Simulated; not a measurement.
Start from `F[SiH2]N[Si](F)(Cl)Cl` and change one atom or group to get `F[SiH](Cl)Cl`.

PBE0-D4/def2-TZVP geometries, multiplicity 1. Each molecule was computed in one conformer, which needn't be the lowest.

```tsv
property	`F[SiH2]N[Si](F)(Cl)Cl`
HOMO–LUMO gap (PBE0/def2-TZVPP) / eV	8.98
LUMO energy (ωB97M-V/def2-TZVPP) / eV	1.73
HOMO–LUMO gap (B3LYP/def2-TZVPP) / eV	8.42
HOMO–LUMO gap (ωB97M-V/def2-TZVPP) / eV	12.91
HOMO energy (B3LYP/def2-TZVPP) / eV	-8.60
ideal-gas entropy at 298 K and 1 bar (rigid rotor, harmonic PBE0-D4/def2-TZVP) / J/(mol·K)	425
```

Q: Give the same properties after the change, and the shifts. (Best estimate.)

A: The calculation gave: 
```csv
property,`F[SiH](Cl)Cl`,shift
HOMO–LUMO gap (PBE0/def2-TZVPP) / eV,9.87,0.89
LUMO energy (ωB97M-V/def2-TZVPP) / eV,2.13,0.40
HOMO–LUMO gap (B3LYP/def2-TZVPP) / eV,9.36,0.94
HOMO–LUMO gap (ωB97M-V/def2-TZVPP) / eV,14.03,1.12
HOMO energy (B3LYP/def2-TZVPP) / eV,-9.36,-0.76
"ideal-gas entropy at 298 K and 1 bar (rigid rotor, harmonic PBE0-D4/def2-TZVP) / J/(mol·K)",311,-114
```

With PBE0 the HOMO falls by 0.77 eV and the LUMO rises by 0.12 eV, so the gap widens by about 0.89 eV. PBE moves the HOMO by -0.77 eV and ωB97M-V by -0.71 eV. The zero-point energy changes by -76.2 kJ/mol with -15 modes. Modes under 60 cm⁻¹, often nearly free rotors, make the harmonic entropy too high.

B3LYP here is the variant with VWN-RPA as its local correlation; programs differ in this.

Wall-clock times of runs on species here (5 to 10 atoms): PBE0-D4/def2-TZVPP single point (2 runs), 1.9 to 13 s each on 2 threads; PBE0-D4/def2-TZVP vibrational analysis (2 runs), 53 to 76 s each on 2 threads, plus one NVIDIA H100 GPU for one of the runs. The processor wasn't recorded. Some GPUs were shared, so the times are rough. The program was a development build.
